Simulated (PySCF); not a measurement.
Gas-phase reaction: 4 Ga(CH3)3 → 4 GaH3 + 3 C4H8 (1-butene)

Energies from PySCF, thermal terms from the rigid-rotor harmonic-oscillator model, ideal gas at 1 bar. † marks an energy on the PBE0/def2-TZVP geometry and frequencies; other levels use their own. MP2 and CCSD(T) freeze the core. 6-31G* has spherical d functions here. All species are closed-shell singlets. B3LYP is the form with VWN-RPA correlation. Ga: all electrons, no relativistic terms. GaH3: computed as isolated molecules; such fragments, hydroxides, amides, oligomers or adducts are transient or little studied in the gas. MP2 isn't extrapolated to the basis-set limit. CCSD(T) isn't extrapolated to the basis-set limit.

```
level              ΔH°(298 K), kJ
-----------------  --------------
B3LYP/6-31G*                  560
BLYP/def2-TZVP†               550
CCSD(T)/def2-SVP†               ?
HF/6-31G*                     467
HF/def2-TZVP†                   ?
MP2/def2-SVP†                   ?
MP2/def2-TZVPP†               717
PBE/def2-TZVP†                  ?
PBE0/def2-QZVP†               647
PBE0/def2-TZVP                644
r2SCAN/def2-TZVP†             651
```

Task: Complete the blanks.

Result: 
- CCSD(T)/def2-SVP†, ΔH°(298 K), kJ: 520
- HF/def2-TZVP†, ΔH°(298 K), kJ: 468
- MP2/def2-SVP†, ΔH°(298 K), kJ: 592
- PBE/def2-TZVP†, ΔH°(298 K), kJ: 631
